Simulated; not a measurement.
The americium ion Am+, configuration [Rn] 5f7 7s1 (the NIST ground configuration).

Method: Dirac Kohn-Sham, PBE, spin-unpolarised, spherical densities, finite nucleus; open shells fill j = l - 1/2 first; Fermi nuclear charge, rms radius 5.9048 fm; computed with a radial shooting solver on a logarithmic mesh with Libxc functionals.

Energy parts (eV):
| part | energy |
|---|---|
| total | -829836.65 |
| kinetic | 1032930.81 |
| electron-nucleus | -2156709.97 |
| Hartree | 307767.35 |
| exchange-correlation | -13824.84 |

Orbitals (lengths in bohr, moments of r in powers of bohr; <r^-3> diverges for s and p1/2; r(90%) holds 90 % of the orbital's charge):
| orbital | occ. | eigenvalue (eV) | <r^-3> | r(90%) | <r> | <r^2> | small-component weight |
|---|---|---|---|---|---|---|---|
| 1s1/2 | 2 | -125082.7 | - | 0.0242 | 0.01302 | 0.0002391 | 1.37e-01 |
| 2s1/2 | 2 | -23653.88 | - | 0.0853 | 0.05380 | 0.003502 | 3.26e-02 |
| 2p1/2 | 2 | -22863.29 | - | 0.0737 | 0.04333 | 0.002392 | 3.28e-02 |
| 2p3/2 | 4 | -18369.18 | 39730 | 0.0878 | 0.05398 | 0.003553 | 2.73e-02 |
| 3s1/2 | 2 | -6035.719 | - | 0.207 | 0.1402 | 0.02267 | 1.12e-02 |
| 3p1/2 | 2 | -5668.902 | - | 0.199 | 0.1314 | 0.02027 | 1.12e-02 |
| 3p3/2 | 4 | -4624.714 | 9995 | 0.226 | 0.1505 | 0.02635 | 9.60e-03 |
| 3d3/2 | 4 | -4039.413 | 1785 | 0.201 | 0.1295 | 0.01969 | 9.50e-03 |
| 3d5/2 | 6 | -3831.380 | 1347 | 0.209 | 0.1351 | 0.02130 | 9.10e-03 |
| 4s1/2 | 2 | -1569.506 | - | 0.435 | 0.3039 | 0.1044 | 4.13e-03 |
| 4p1/2 | 2 | -1401.220 | - | 0.437 | 0.3015 | 0.1036 | 4.03e-03 |
| 4p3/2 | 4 | -1124.591 | 2685 | 0.489 | 0.3387 | 0.1303 | 3.41e-03 |
| 4d3/2 | 4 | -855.7624 | 452.9 | 0.495 | 0.3341 | 0.1286 | 3.20e-03 |
| 4d5/2 | 6 | -805.4119 | 332.3 | 0.510 | 0.3451 | 0.1370 | 3.05e-03 |
| 4f5/2 | 6 | -451.5853 | 83.71 | 0.512 | 0.3313 | 0.1282 | 2.71e-03 |
| 4f7/2 | 8 | -438.1034 | 78.00 | 0.519 | 0.3367 | 0.1322 | 2.65e-03 |
| 5s1/2 | 2 | -356.2189 | - | 0.885 | 0.6272 | 0.4400 | 1.37e-03 |
| 5p1/2 | 2 | -289.0713 | - | 0.924 | 0.6497 | 0.4741 | 1.27e-03 |
| 5p3/2 | 4 | -221.1410 | 656.0 | 1.04 | 0.7294 | 0.5973 | 1.05e-03 |
| 5d3/2 | 4 | -122.3983 | 92.70 | 1.18 | 0.8097 | 0.7449 | 8.48e-04 |
| 5d5/2 | 6 | -112.2924 | 66.88 | 1.22 | 0.8378 | 0.7977 | 7.99e-04 |
| 5f5/2 | 6 | -9.0253 | 7.580 | 2.19 | 1.333 | 2.250 | 3.64e-04 |
| 5f7/2 | 1 | -7.8799 | 6.761 | 2.31 | 1.390 | 2.474 | 3.42e-04 |
| 6s1/2 | 2 | -56.4666 | - | 1.98 | 1.392 | 2.168 | 3.26e-04 |
| 6p1/2 | 2 | -37.0668 | - | 2.25 | 1.560 | 2.741 | 2.58e-04 |
| 6p3/2 | 4 | -26.5357 | 95.27 | 2.65 | 1.821 | 3.744 | 1.88e-04 |
| 6d3/2 | 0 | -7.0354 | 5.292 | 4.66 | 2.977 | 10.47 | 6.67e-05 |
| 6d5/2 | 0 | -6.4862 | 3.524 | 4.95 | 3.160 | 11.79 | 5.83e-05 |
| 7s1/2 | 1 | -8.9988 | - | 5.41 | 3.736 | 15.66 | 4.29e-05 |
| 7p1/2 | 0 | -5.7920 | - | 6.77 | 4.642 | 24.23 | 2.68e-05 |
| 7p3/2 | 0 | -4.8608 | 8.912 | 7.65 | 5.296 | 31.42 | 2.13e-05 |

The highest occupied level is 5f7/2 at -7.880 eV. The density falls to 0.001 e/bohr^3 at r = 4.54 bohr. For comparison, the ionisation energy in NIST's Atomic Spectra Database is 11.7 eV (semi-empirical). In exact Kohn-Sham theory the highest level is minus the ionisation energy, but local and semilocal functionals leave it too shallow, through self-interaction and a potential that decays too fast; potentials with the right tail come closer. The electron density at the nucleus is 7.882e+06 e/bohr^3.

Beside tabulated values, note that spin-unpolarised runs miss the spin-polarisation part of the exchange energy of open shells.

The run behind this needed 0.21 s on one thread of Arm Neoverse V2. The host was shared, so the time is rough.
